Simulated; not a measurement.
Starting geometry of a relaxation: [C2H4N]+ (intended: SMILES CC#[NH+]), positions of C2 and N3 exchanged.

```xyz
7

C     -0.8808     0.0357    -0.1939
C      1.5919    -0.0555     0.3487
N      0.4706    -0.0075     0.1092
H     -1.1491    -0.8126    -0.8347
H     -1.1221     0.9656    -0.7196
H     -1.4782    -0.0161     0.7228
H      2.5678    -0.1096     0.5675
```
Charge +1, spin multiplicity 1.

Q: Where does a relaxation with PBE/def2-TZVP, restricted take it?

A: After 6 energy evaluations the energy has fallen by 0.168 eV and it keeps the bonding that the shown geometry already has (SMILES C#[N+]C), which is not the intended one. The end point (C3v): minimum.

Final geometry:
```xyz
7

C     -0.9200     0.0352    -0.2038
C      1.5831    -0.0602     0.3507
N      0.4658    -0.0174     0.1033
H     -1.1635    -0.8224    -0.8468
H     -1.1222     0.9807    -0.7266
H     -1.4844    -0.0147     0.7381
H      2.6414    -0.1011     0.5850
```

Another start of this set ends 0.54 eV lower at this level (the intended structure, SMILES CC#[NH+]; C3v). Bonds are judged by distance (1.2 times the sum of covalent radii, 1.32 for bridging hydrogen, 1.5 where pieces are held stiffly; atoms across a flat four-ring of two O, N, S or halogen bridges, and doubly bridged s-block atoms, are not joined).
